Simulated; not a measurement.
Input file for CH₆GaNOSi (`C=N[SiH](O)[GaH2]`):

```yaml
crystal:
  periodic: [false, false, false]
  atoms:
    - {symbol: C, position_ang: [-1.087866, 1.760269, -0.290678]}
    - {symbol: N, position_ang: [-1.199002, 0.782986, 0.490829]}
    - {symbol: Si, position_ang: [-0.343260, -0.737330, 0.399698]}
    - {symbol: O, position_ang: [0.189026, -1.098927, 1.919287]}
    - {symbol: Ga, position_ang: [1.667981, -0.804047, -0.961688]}
    - {symbol: H, position_ang: [-1.689128, 2.664433, -0.137329]}
    - {symbol: H, position_ang: [-0.405199, 1.790121, -1.154998]}
    - {symbol: H, position_ang: [-1.391686, -1.700705, -0.052467]}
    - {symbol: H, position_ang: [-0.450077, -0.998185, 2.628824]}
    - {symbol: H, position_ang: [2.183291, 0.458287, -1.756082]}
    - {symbol: H, position_ang: [2.525930, -2.116900, -1.085386]}
basis:
  gaussian: {orbitals: def2-SVP}
correlation: {method: ccsd_t}
```

```sh
$ dft run in.yaml --threads 2 --pin off --events-out ev --progress --plain --max-ram 32768MiB --backend cuda --devices 0, --max-vram 18GiB
```

Log, shortened:

```
Functional definition: HF
1218 factors; integrals over basis functions are off by at most 1.1e-3 eV
mean field evaluation 1: about -64824.5745 eV, gradient 4.0e1 eV
mean field evaluation 2: about -64824.5775 eV, gradient 4.0e1 eV
mean field evaluation 4: about -64828.3565 eV, gradient 3.6e0 eV
mean field evaluation 8: about -64828.4105 eV, gradient 1.6e-1 eV
mean field evaluation 16: about -64828.4030 eV, gradient 1.1e0 eV
mean field -64828.41072602 eV, -2382.4001519062 hartree, gradient 2.4e-6 eV, S^2 0.000000; 0 other end points of the search recorded, 0 dependent functions left out
17 core orbitals not correlated: weight in the atoms' cores, before any rotation towards them, 1.000 or more for the frozen orbitals, at most 0.000 for the correlated occupied ones
reference -64828.41072602 eV, -2382.4001519062 hartree; 19, 19 occupied and 86, 86 virtual orbitals, 1218 factors
second order -21.34274087 eV of doubles, -0.00000000 eV of singles
cycle   1  -21.46057964 eV  change   -1.2e-1 eV  update   1.2e-1
cycle   2  -22.19038612 eV  change   -7.3e-1 eV  update   3.8e-2
cycle   3  -22.33935297 eV  change   -1.5e-1 eV  update   1.9e-2
cycle   4  -22.33066588 eV  change    8.7e-3 eV  update   4.7e-3
cycle   5  -22.33126293 eV  change   -6.0e-4 eV  update   2.0e-3
cycle   6  -22.33186015 eV  change   -6.0e-4 eV  update   6.8e-4
cycle   7  -22.33162858 eV  change    2.3e-4 eV  update   3.4e-4
cycle   8  -22.33151226 eV  change    1.2e-4 eV  update   1.6e-4
cycle   9  -22.33155812 eV  change   -4.6e-5 eV  update   8.9e-5
cycle  10  -22.33154591 eV  change    1.2e-5 eV  update   4.3e-5
perturbative correction -0.69471814 eV, -0.0255304207 hartree
Total energy: -64851.43699007 eV, -2383.2463515022 hartree
```

Hardware: 2 threads of an AMD EPYC 7R13 on a shared host and a share of an NVIDIA H100 80 GB. Wall time 4.8 s, peak host memory 0.79 GiB.

Correlation energy per correlated electron: -0.606 eV. T1 diagnostic: 0.0131.
